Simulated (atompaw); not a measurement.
Scattering properties, PAW (atompaw) potential for aluminium (Al)

Al (Z = 13), PAW, made with atompaw 4.2.0.5 (LDA (PW92), scalar-relativistic). Core [Ne], reference 3s2 3p1. Waves: 3s (bound): rc 2.45 bohr; 3s channel at 3.85 Ry: rc 2.45 bohr; 3p (bound): rc 2.80 bohr; 3p channel at 5.2 Ry: rc 2.80 bohr. Local part: bessel scheme, radius 1.90 bohr. Core correction: smooth core density matched at 1.80 bohr. Augmentation charge: sinc compensation charge, radius 2.25 bohr; PAW radius 2.80 bohr; waves and projectors: custom polynom2 7 10 vanderbiltortho.

The phase is arctan(r·u′/u) with u = r·R(r), unwrapped; energies in Ry, scanned from -3 to 5 Ry. A pole is an energy at which the radial function vanishes at the test radius. The pseudo phase is shifted by a multiple of π to meet the all-electron one at the reference energy, and phase errors are pseudo minus all-electron; the curves can meet again beyond the range given. Levels narrower than the energy grid can be missing from the lists of poles.

Task: For each channel, where are the poles, and over which energies does the pseudopotential scatter like the atom?

Result:

| channel | radius (bohr) | reference energy (Ry) | poles, all-electron | poles, pseudo | unbroken range about the reference energy with phases within 0.05 rad | phase error 1 Ry above the reference energy (rad) |
| --- | --- | --- | --- | --- | --- | --- |
| s | 2.80 | -0.58 | 0.36 | 0.35 | the whole range | -0.001 |
| p | 2.80 | -0.20 | 1.10 | 1.20 | below 2.4 | +0.018 |

Phases in the p channel:

```
E (Ry)  all-electron  pseudo
 -3.00         1.345   1.352
 -2.52         1.319   1.327
 -2.04         1.281   1.290
 -1.56         1.221   1.231
 -1.08         1.107   1.117
 -0.60         0.792   0.800
 -0.12        -0.437  -0.436
  0.36        -1.282  -1.269
  0.84        -1.506  -1.488
  1.32        -1.616  -1.592
  1.80        -1.699  -1.668
  2.28        -1.793  -1.748
  2.76        -1.944  -1.868
  3.24        -2.334  -2.153
  3.72        -3.552  -3.267
  4.20        -4.266  -4.231
  4.68        -4.476  -4.472
```

The atompaw run behind this took 1.5 s (wall time) on one thread (processor not recorded).
